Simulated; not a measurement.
Isomers of C$_{2}$H$_{4}$AlCl, relaxed with PBE0-D4/def2-TZVP; electronic energies, one conformer each and not always the lowest. Functionals use def2-TZVPP; CBS adds triple-zeta CCSD(T) − MP2 to the MP2 limit of def2-TZVPP and def2-QZVPP.

Order them by energy at frozen-core CCSD(T)/CBS, lowest first. (An estimate is asked.)
A. `[Cl][Al]1[CH2][CH2]1`
B. `C=[CH][AlH][Cl]`
C. `[AlH2]/[CH]=C/Cl`

B (0.0 kcal/mol), A (23.2 kcal/mol), C (52.1 kcal/mol).

How do B3LYP, r2SCAN-D4, PBE-D4, ωB97M-V place them (kcal/mol, against `C=[CH][AlH][Cl]`)? (Best estimate.)

The program gave:
| isomer | B3LYP | r2SCAN-D4 | PBE-D4 | ωB97M-V |
| --- | --- | --- | --- | --- |
| `[AlH2]/[CH]=C/Cl` | 50.3 | 50.4 | 47.3 | 51.4 |
| `[Cl][Al]1[CH2][CH2]1` | 24.1 | 20.1 | 18.9 | 21.9 |

B3LYP here is the variant with VWN-RPA as its local correlation; programs differ in this.

Wall times of runs on species here: PBE0-D4/def2-TZVP vibrational analysis (3 runs), 97 s to 2.1 min each. They ran on 2 threads of Arm Neoverse V2 or Intel Xeon Platinum 8259CL (where recorded). Some shared hosts; development build.
